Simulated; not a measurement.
The numbers below are computed, except where a source is named.
Species: No LXXXIX. Configuration: [Ne] 3s2 3p2 (the NIST ground configuration).

Code: a radial shooting solver on a logarithmic mesh with Libxc functionals. Model: scalar-relativistic Kohn-Sham, BLYP, spin-polarised, spherical densities, finite nucleus; open shells are filled with parallel spins first (spin-orbit coupling, left out, can overturn this in heavy ions); Fermi nuclear charge, rms radius 5.9 fm (estimated from 0.836 A^(1/3) + 0.57 fm).

Energy parts (Ry):
| part | energy |
|---|---|
| total | -50551.8900 |
| kinetic | 66870.4500 |
| electron-nucleus | -120310.1632 |
| Hartree | 3377.0190 |
| exchange-correlation | -489.1959 |

Orbitals (lengths in bohr, moments of r in powers of bohr):
orbital	occ.	eigenvalue (Ry)	<r^2>
1s up	1	-11691.55	0.0001925
1s down	1	-11690.67	0.0001925
2s up	1	-2790.663	0.002783
2s down	1	-2789.991	0.002782
2p up	3	-2354.069	0.002628
2p down	3	-2353.160	0.002627
3s up	1	-1121.007	0.01611
3s down	1	-1118.004	0.01612
3p up	2	-996.2306	0.01734
3p down	0	-993.2570	0.01736

The highest occupied level is 3p up at -13554.4 eV. The density falls to 0.001 e/bohr^3 at r = 0.39 bohr. The electron density at the nucleus is 1.63e+07 e/bohr^3 (large components only). The spin density at the nucleus is -778.6 e/bohr^3 (1s -836.8, 2s 145.0, 3s -86.9).

The run behind this took 0.14 s of wall time on one thread (processor not recorded).
